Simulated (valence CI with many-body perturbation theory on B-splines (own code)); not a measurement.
## Hyperfine factors and g values of Og LXXIX

Calculated by relativistic CI+MBPT: four valence electrons over a frozen Dirac-Fock core [Kr], a basis of 7 s, 7 p, 8 d, 6 f, 4 g, 1 h functions for each j, with the one-electron correlation potential Σ1, the two-electron term Σ2, the three-electron term Σ3, Breit, model QED; selected CI, second order for the rest, scaled by the run's own slope (own B-spline code, finite nucleus).

The last digits are not significant, and no measured levels were compared; by estimate large intervals hold to a few tenths of a per cent, small ones and those within an open d or f shell to about a per cent. Excitations out of the core, of the other parity, are not computed and may begin above about 275 eV (a cautious bound); beyond it only levels of the ground parity were kept, without lifetimes. The start configuration was taken from a lighter ion of the sequence.

A/g_I is the dipole constant over the nuclear g factor μ/I (μ in nuclear magnetons, uniformly magnetised nucleus), B/Q the quadrupole constant per barn. Both hold the static response of the core; the bare values leave it out. Large factors of s and p1/2 electrons are usually good to 5 to 10 %; those of open d and f shells near neutrality can be off by tens of per cent, and small factors of p3/2, d and f electrons come from cancelling terms and can be off by a factor of two or in sign, in half-filled shells by more. B is blank for J = 1/2, where it vanishes, and for nearly pure S terms. Energies count from the lowest level. Levels with J = 0 are left out.

Levels are named by their leading jj configuration (3d3/2^4 stands for four electrons in 3d with j = 3/2), which in mixed levels can hold well under half, so a name can repeat and another be missing. Letters in brackets count levels of one name in rising energy.

```tsv
Level	E (eV)	g	A/g_I (MHz)	A/g_I bare	B/Q (MHz/b)	B/Q bare
(4d3/2^3 4d5/2) J=1	198.65	1.487	-34800	-27300	27200	25400
(4d3/2^3 4d5/2) J=4	207.87	1.039	109000	113000	-19600	-22600
(4d3/2^3 4d5/2) J=2	211.22	1.156	71200	76300	158000	152000
(4d3/2^3 4d5/2) J=3	213.23	1.075	97700	102000	120000	114000
(4d3/2^2 4d5/2^2) J=2 [a]	403.18	1.363	1190	7300	60000	57700
(4d3/2^2 4d5/2^2) J=4 [a]	406.56	1.119	83500	88400	-71500	-71000
(4d3/2^2 4d5/2^2) J=3 [a]	407.91	1.194	58500	63800	23600	22300
(4d3/2^2 4d5/2^2) J=5	410.39	1.077	95300	99600	92800	87800
(4d3/2^2 4d5/2^2) J=6	412.89	1.054	104000	108000	122000	115000
(4d3/2^2 4d5/2^2) J=1	415.04	1.000	124000	128000	26800	25300
(4d3/2^2 4d5/2^2) J=3 [b]	416.10	1.021	116000	120000	14000	13300
(4d3/2^2 4d5/2^2) J=4 [b]	417.56	1.027	111000	115000	-7700	-5950
(4d3/2^2 4d5/2^2) J=2 [b]	418.82	1.054	103000	108000	75700	72700
(4d3/2^2 4d5/2^2) J=2 [c]	428.21	0.937	143000	146000	-24400	-24200
(4d3/2^2 4d5/2^2) J=4 [c]	431.98	1.158	70700	75800	184000	176000
(4d3/2^2 4d5/2^2) J=2 [d]	442.66	1.061	103000	107000	-103000	-98600
```

Timing: the run behind this needed 37 s (wall time) on one thread of Intel Xeon at 2.3 GHz. The host was shared, so the time is rough.
